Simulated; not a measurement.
Reactions of H$_{8}$N$_{2}$OSi$_{2}$, SMILES `N[SiH2]O[SiH2]N`.

Isolated molecules relaxed with PBE0-D4/def2-TZVP; ΔE leaves out vibrations. CBS: MP2 limit from def2 TZ/QZ plus the TZ coupled-cluster correction, frozen cores. This one scheme is used for every species, atoms too. Functionals use def2-TZVPP. No spin–orbit coupling; open shells (•) take unrestricted orbitals. For Ge outer-core shells are correlated without core-valence functions, so the limit isn't a true one: a few kJ/mol of doubt a bond, and 10 to 20 or more in all where bonds break to atoms. Scalar relativity is left out up to krypton. Each species was taken in one conformer, which may not be the lowest.

| reaction | MP2/CBS(def2) (kcal/mol) | PBE0-D4 (kcal/mol) | CCSD(T)/CBS(def2) (kcal/mol) |
| --- | --- | --- | --- |
| `N[SiH2]O[SiH2]N` + `FC[O][ZnH]` → `N[SiH2]O[SiH3]` + `[NH2][Zn][O]CF` | 13.3 | 15.7 | 13.8 |
| `N[SiH2]O[SiH2]N` → H• + `N[SiH]O[SiH2]N`• | 97.7 | 93.4 | 99.9 |
| `N[SiH2]O[SiH2]N` + `O=CC(O)F` → `N[SiH2]C(O)F` + `N[SiH2]OC=O` | 26.8 | 22.5 | 26.5 |
| `N[SiH2]O[SiH2]N` + H• → `N[SiH]O[SiH2]N`• + H₂ | -7.5 | -11.0 | -10.1 |
| `N[SiH2]O[SiH2]N` + `C[CH](Cl)[GeH3]` → `CC(Cl)[SiH2]N` + `N[SiH2][O][GeH3]` | 18.5 | 16.4 | 18.1 |
| `N[SiH2]O[SiH2]N` + `F[SiH]([SiH3])C[SiH3]` → `N[SiH2]O[SiH2][SiH3]` + `N[SiH](F)C[SiH3]` | -2.9 | -3.6 | -3.0 |
| `N[SiH2]O[SiH2]N` + `N[Si@H](Cl)O[Si@@H](N)O` → `N[SiH2]O[SiH](N)Cl` + `N[SiH2]O[SiH](N)O` | -1.1 | -1.8 | -1.1 |
| `N[SiH2]O[SiH2]N` + `C[SiH](N)BF` → `C[SiH](N)[SiH2]N` + `N[SiH2]OBF` | -11.7 | -14.6 | -11.8 |
| `N[SiH2]O[SiH2]N` + `C=CS[SiH3]` → `C=CS[SiH2]N` + `N[SiH2]O[SiH3]` | 1.5 | 1.7 | 1.8 |

Largest T1 diagnostic: 0.016, for `FC[O][ZnH]`.

Wall-clock times of runs on species here (2 to 15 atoms): PBE0-D4/def2-TZVPP single point (23 runs), 0.05 to 9.5 s each on 2 to 4 threads, plus one NVIDIA H100 GPU for 7 of the runs; PBE0-D4/def2-TZVP vibrational analysis (5 runs), 0.15 s to 3.6 min each on 2 to 4 threads, plus one NVIDIA H100 GPU for one of the runs. They ran on various AMD EPYC, Arm Neoverse and Intel Xeon processors (where recorded). Some hosts and some GPUs were shared, and the program was a development build.
